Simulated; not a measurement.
C₂H₃CuF₃N⁻ (relaxed from a model of [CuF3(NCMe)]-, whose bonding it doesn't keep). The state is a doublet with charge -1. Geometry PBE-D4/def2-SVPD.

```xyz
10

Cu    0.0374    0.6664   -2.0948
F     1.1874   -0.7641   -1.8294
F     0.2134    1.3571   -3.7985
F    -1.2250    1.6096   -1.1172
N    -0.7398   -1.6830    3.1043
C    -0.3568   -1.0264    2.2125
C     0.1195   -0.2110    1.1080
H     0.9069    0.4834    1.4601
H    -0.6962    0.3987    0.6620
H     0.5531   -0.8306    0.2931
```

In the doublet geometry the species has come apart into loosely held pieces.

(1) Estimate the α-spin orbital energies around the gap (eV) with LDA (SPW92)/def2-TZVPD, PBE-D4/def2-SVPD, PBE-D4/def2-TZVPD, BLYP-D4/def2-TZVPD, PBE0-D4/def2-SVPD.

## Answers

(1) 
| orbital | LDA (SPW92)/def2-TZVPD | PBE-D4/def2-SVPD | PBE-D4/def2-TZVPD | BLYP-D4/def2-TZVPD | PBE0-D4/def2-SVPD |
| --- | --- | --- | --- | --- | --- |
| HOMO−5 | -3.82 | -3.53 | -3.50 | -3.45 | -5.95 |
| HOMO−4 | -3.42 | -3.28 | -3.18 | -3.14 | -5.41 |
| HOMO−3 | -2.95 | -2.77 | -2.68 | -2.65 | -5.24 |
| HOMO−2 | -2.91 | -2.73 | -2.64 | -2.61 | -5.04 |
| HOMO−1 | -2.67 | -2.57 | -2.47 | -2.40 | -4.96 |
| HOMO | -2.45 | -2.27 | -2.16 | -2.15 | -4.74 |
| LUMO | 2.27 | 2.55 | 2.35 | 2.37 | 3.19 |
| LUMO+1 | 2.45 | 2.69 | 2.65 | 2.73 | 3.71 |
| LUMO+2 | 2.57 | 2.79 | 2.78 | 2.87 | 3.88 |
| LUMO+3 | 3.03 | 3.44 | 3.11 | 3.10 | 4.07 |
| LUMO+4 | 3.48 | 3.73 | 3.52 | 3.55 | 4.27 |
| LUMO+5 | 3.96 | 4.30 | 3.90 | 3.90 | 4.85 |
| β HOMO | -2.11 | -2.06 | -1.94 | -1.94 | -4.56 |
| β LUMO | -1.68 | -1.31 | -1.15 | -1.10 | 0.36 |

Timing: 5 timed runs behind this (inputs of 10 atoms) needed 3.6 to 15 s of wall time each (median 7 s), on 4 threads of Arm Neoverse V2. For example: PBE-D4/def2-SVPD single point, 3.6 s; PBE-D4/def2-TZVPD single point, 7 s; BLYP-D4/def2-TZVPD single point, 8 s; PBE0-D4/def2-SVPD single point, 15 s. Launch command: `dft run in.yaml --threads 4 --pin off --events-out ev --progress --plain --max-ram 4787MiB`. This isn't a like-for-like benchmark. The hosts were shared with other jobs. The program was a development build.
